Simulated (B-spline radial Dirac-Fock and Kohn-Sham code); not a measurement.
## Elastic scattering of 329 eV electrons by neutral oganesson

Method: relativistic (Dirac) partial waves in the static field of the Dirac-Fock atom with Furness-McCarthy exchange, without polarisation or absorption potentials. Computed with a radial finite-basis atomic code.

Input of the calculation (task.json; shells as n, l, electrons):

```json
{"items": [{
  "Z": 118,
  "q": 0,
  "cfg": [[1, 0, 2], [2, 0, 2], [2, 1, 6], [3, 0, 2], [3, 1, 6], [3, 2, 10], [4, 0, 2], [4, 1, 6], [4, 2, 10], [4, 3, 14], [5, 0, 2], [5, 1, 6], [5, 2, 10], [5, 3, 14], [6, 0, 2], [6, 1, 6], [6, 2, 10], [7, 0, 2], [7, 1, 6]],
  "A": 295,
  "rrms": 6.1352,
  "do": "elastic",
  "energies": [[329.0, 0]],
  "theta": [0, 0.5, 1, 2, 4, 8, 12, 16, 24, 32, 45, 60, 75, 90, 105, 120, 135, 150, 165, 180]
}]}
```

Command: `python xray2_run.py task.json out`

```
θ (°)  dσ/dΩ (a₀²/sr)  Sherman function
    0             215             0.000
  0.5             214             0.000
    1             212             0.001
    2             205             0.002
    4             179             0.004
    8             109             0.009
   12            53.7             0.018
   16            22.9             0.028
   24            2.18            -0.014
   32           0.963            -0.272
   45            1.73            -0.001
   60          0.0436             0.152
   75           0.306            -0.523
   90           0.104            -0.320
  105           0.221             0.408
  120          0.0180             0.172
  135           0.344            -0.226
  150          0.0523            -0.386
  165           0.805             0.038
  180            2.24             0.000
```

**Question.** What integrated cross sections go with this distribution?

**Answer.** The total elastic cross section is 26.6 a₀², the first transport cross section 3.73 a₀² and the second, weighted with (3/2) sin²θ, 4.78 a₀². The mean deflection is ⟨1 − cos θ⟩ = 0.140, and 5.1 % of the collisions scatter beyond 90°.

On this grid of angles the cross section has minima near 32°, 60°, 90°, 120°, 150°, from interference among the few low partial waves with large phase shifts.
